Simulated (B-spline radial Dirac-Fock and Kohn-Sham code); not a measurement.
**The M1 (3s) level from Os to Np**

Model: Dirac-Fock (average of configuration) total-energy differences with a finite nucleus, the Breit interaction including its frequency dependence, and self-energy and vacuum-polarisation corrections. Program: an atomic code on a B-spline grid. Free neutral atoms, energies in eV. Electron correlation is not included. Relaxation, Breit and QED are contributions to the binding energy. "Screened" places the removed electron in the lowest shell with room, a model of an edge from the Fermi level; tabulated edges (Elam, Ravel and Sieber 2002) are for the standard state, and for monatomic gases they compare with the unscreened value. A dash: no value, or a hole state left out as unreliable.

| Z | element | binding | relaxation | Breit | QED | screened | tabulated edge |
| --- | --- | --- | --- | --- | --- | --- | --- |
| 76 | Os | 3068.4 | -32.3 | -5.12 | -4.50 | 3057.5 | 3049 |
| 77 | Ir | 3190.6 | -32.5 | -5.40 | -4.75 | 3178.5 | 3174 |
| 78 | Pt | 3312.1 | -33.2 | -5.70 | -5.02 | 3301.8 | 3296 |
| 79 | Au | 3440.7 | -33.5 | -6.01 | -5.29 | 3432.4 | 3425 |
| 80 | Hg | 3576.9 | -33.4 | -6.33 | -5.56 | 3572.0 | 3562 |
| 81 | Tl | 3719.0 | -33.5 | -6.67 | -5.85 | 3712.8 | 3704 |
| 82 | Pb | 3864.9 | -33.6 | -7.03 | -6.16 | 3857.6 | 3851 |
| 83 | Bi | 4014.9 | -33.7 | -7.40 | -6.47 | 4006.4 | 3999 |
| 84 | Po | 4168.9 | -33.8 | -7.78 | -6.80 | 4159.1 | 4149 |
| 85 | At | 4327.2 | -34.0 | -8.19 | -7.14 | 4316.1 | 4317 |
| 86 | Rn | 4489.5 | -34.1 | -8.61 | -7.50 | 4485.9 | 4482 |
| 87 | Fr | 4661.1 | -34.3 | -9.06 | -7.86 | 4656.8 | 4652 |
| 88 | Ra | 4837.3 | -34.4 | -9.53 | -8.24 | 4833.8 | 4822 |
| 89 | Ac | 5016.6 | -34.8 | -10.03 | -8.64 | 5011.3 | 5002 |
| 90 | Th | 5200.1 | -35.1 | -10.54 | -9.06 | 5193.9 | 5182 |
| 91 | Pa | 5377.1 | -36.5 | -11.12 | -9.50 | 5371.6 | 5367 |
| 92 | U | 5563.2 | -37.2 | -11.69 | -9.95 | 5557.7 | 5548 |
| 93 | Np | 5754.1 | -37.9 | -12.29 | -10.42 | 5748.7 | 5739 |

Problem. With what power of Z do the binding energy and the Breit term grow over this range?

Solution. Between the end points the binding energy grows as Z^3.11 and the Breit term as Z^4.34.

Values without a named source are computed, but for edge energies of neutral atoms, which are taken from tables.
